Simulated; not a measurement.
Trend from Hf3+ to Rn3+: ionisation energy by Delta-SCF between NIST ground configurations, and size. All-electron calculation, scalar-relativistic Kohn-Sham, r2SCAN, spin-polarised, spherical densities, finite nucleus; open shells are filled with parallel spins first (spin-orbit coupling, left out, can overturn this in heavy ions); meta-GGA in the generalised Kohn-Sham scheme; Fermi nuclear charge, rms radius of each element as measured or else 0.836 A^(1/3) + 0.57 fm. Program: a radial shooting solver on a logarithmic mesh with Libxc functionals.

species	configuration	configuration of the ion	IE (eV)	NIST (eV)	kind	-e(HOMO) (eV)	outermost	<r> outermost (bohr)	r at 0.001 e/bohr^3 (bohr)
Hf3+	[Xe] 4f14 5d1	[Xe] 4f14	32.635	33.37	semi-emp.	27.257 (5d)	5d	1.91	3.26
Ta3+	[Xe] 4f14 5d2	[Xe] 4f14 5d1	35.495	35	theory	29.793 (5d)	5d	1.82	3.36
W3+	[Xe] 4f14 5d3	[Xe] 4f14 5d2	38.175	38.2	semi-emp.	32.217 (5d)	5d	1.73	3.39
Re3+	[Xe] 4f14 5d4	[Xe] 4f14 5d3	40.764	39	theory	34.566 (5d)	5d	1.66	3.38
Os3+	[Xe] 4f14 5d5	[Xe] 4f14 5d4	43.293	41	theory	36.866 (5d)	5d	1.59	3.35
Ir3+	[Xe] 4f14 5d6	[Xe] 4f14 5d5	40.686	40	theory	34.611 (5d)	5d	1.54	3.33
Pt3+	[Xe] 4f14 5d7	[Xe] 4f14 5d6	43.777	43	theory	37.305 (5d)	5d	1.48	3.30
Au3+	[Xe] 4f14 5d8	[Xe] 4f14 5d7	46.594	45	theory	39.843 (5d)	5d	1.43	3.26
Hg3+	[Xe] 4f14 5d9	[Xe] 4f14 5d8	49.293	48.6	exp.	42.295 (5d)	5d	1.38	3.22
Tl3+	[Xe] 4f14 5d10	[Xe] 4f14 5d9	51.925	51.14	exp.	44.696 (5d)	5d	1.33	3.18
Pb3+	[Xe] 4f14 5d10 6s1	[Xe] 4f14 5d10	42.693	42.333	exp.	38.207 (6s)	6s	2.08	3.36
Bi3+	[Hg]	[Xe] 4f14 5d10 6s1	44.807	45.4	exp.	40.164 (6s)	6s	2.01	3.45
Po3+	[Hg] 6p1	[Hg]	34.647	36	theory	30.525 (6p)	6p	2.35	3.67
At3+	[Hg] 6p2	[Hg] 6p1	38.015	39.650	semi-emp.	33.467 (6p)	6p	2.24	3.74
Rn3+	[Hg] 6p3	[Hg] 6p2	41.034	37	theory	36.183 (6p)	6p	2.15	3.75

Reference values: NIST Atomic Spectra Database (exp. = measured, semi-emp. = semi-empirical, theory = theoretical value adopted there). Open shells are spherical and high-spin; term and fine-structure splittings are not resolved. Spin-orbit splitting is averaged out at the scalar-relativistic level.

Time and hardware: 30 timed runs behind this took 0.3 to 0.35 s of wall time each (median 0.32 s), on one thread (processor not recorded).
